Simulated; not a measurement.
Reactions of FH3OSiZn (`[F][Zn][O][SiH3]`).

Gas-phase electronic energies from the program, PBE0-D4/def2-TZVP geometries. CCSD(T)/CBS adds triple-zeta CCSD(T) − MP2 to the extrapolated MP2 energy (def2 sets, frozen cores). This one scheme is used for every species. Functionals use def2-TZVPP. B3LYP here is the variant with VWN-RPA as its local correlation; programs differ in this. For Ga, Ge outer-core shells are correlated without core-valence functions, which leaves a few kJ/mol of doubt a bond. Scalar relativity is left out up to krypton. One conformer a species, not always the lowest.

| reaction | MP2/CBS(def2) (eV) | B3LYP-D4 (eV) |
| --- | --- | --- |
| `[F][Zn][O][SiH3]` + `C[O][GeH]([Cl])[O][SiH3]` → `C[O][Zn][O][SiH3]` + `[F][GeH]([Cl])[O][SiH3]` | 0.21 | 0.15 |
| `[F][Zn][O][SiH3]` + `CC(C)[O][Zn][Cl]` → `[SiH3][O][Zn][Cl]` + `CC(C)[O][Zn][F]` | -0.01 | -0.02 |
| `[F][Zn][O][SiH3]` + `O[B-]1(O)OC(C(F)(F)F)=CC(C(F)(F)F)=[O+]1` → `[F][Zn-]1[O]C(C(F)(F)F)=CC(C(F)(F)F)=[O+]1` + `OB(O)O[SiH3]` | -1.15 | -1.23 |
| `[F][Zn][O][SiH3]` + CH₃SH → `C[S][Zn][F]` + silanol | -0.33 | -0.34 |
| `[F][Zn][O][SiH3]` + H₂ → `[SiH3][O][ZnH]` + H–F | 0.39 | 0.29 |
| `[F][Zn][O][SiH3]` + `O[CH2][GaH2]` → `[F][Zn][GaH2]` + `OCO[SiH3]` | 0.23 | -0.08 |
| `[F][Zn][O][SiH3]` + H₂O → `[OH][Zn][O][SiH3]` + H–F | 0.26 | 0.31 |
| `[F][Zn][O][SiH3]` + `CCC(C)S` → `C[CH](S)[Zn][F]` + `CCO[SiH3]` | 1.36 | 1.11 |

Question: Give the CCSD(T)/CBS values in the same order. (Best estimate.)

Answer: the program gave: 0.21, -0.01, -1.24, -0.30, 0.36, 0.13, 0.30, 1.31 eV.

Largest T1 diagnostic: 0.017, for `[F][Zn][O][SiH3]`.

Wall times of runs on species here (2 to 19 atoms): PBE0-D4/def2-TZVPP single point (24 runs), 0.05 to 12 s each on 2 to 11 threads, plus one NVIDIA H100 GPU for 6 of the runs; PBE0-D4/def2-TZVP vibrational analysis (20 runs), 0.15 s to 5.4 min each on 2 to 11 threads, plus one NVIDIA H100 GPU for 3 of the runs. They ran on various AMD EPYC, Arm Neoverse and Intel Xeon processors (where recorded). Some hosts and some GPUs were shared with other jobs. The program was a development build.
